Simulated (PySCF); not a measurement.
The numbers are results of PBE-D3(BJ)/def2-TZVP // B3LYP-D3(BJ)/def2-SVP in PySCF, not measurements. All species are isolated molecules in the gas phase. One relaxed conformer stands for a flexible species; it need not be the lowest. Excitations are Tamm–Dancoff values on a coarser integration grid. The basis has no diffuse functions, so Rydberg states are missing or too high.

Reference species (SMILES): `Bc1c(F)cccc2cccc1-2` (neutral, multiplicity 1).

| Item | Result |
|---|---|
| S1–T1 gap (TDA) | 0.38 eV |
| HOMO–LUMO gap | 1.96 eV |
| S1 excitation (TDA) | 2.19 eV |
| T1 excitation (TDA) | 1.81 eV |

Changed species: `c1ccccc2cc(F)c(B)c1-2`.

Task: Give the shifts of the S1–T1 gap (TDA), HOMO–LUMO gap, S1 excitation (TDA) and T1 excitation (TDA).

Result: the S1–T1 gap (TDA) goes up by 0.05 eV, to 0.43 eV; the HOMO–LUMO gap rises by 0.51 eV, to 2.47 eV; the S1 excitation (TDA) rises by 0.52 eV, to 2.71 eV; the T1 excitation (TDA) rises by 0.47 eV, to 2.28 eV.
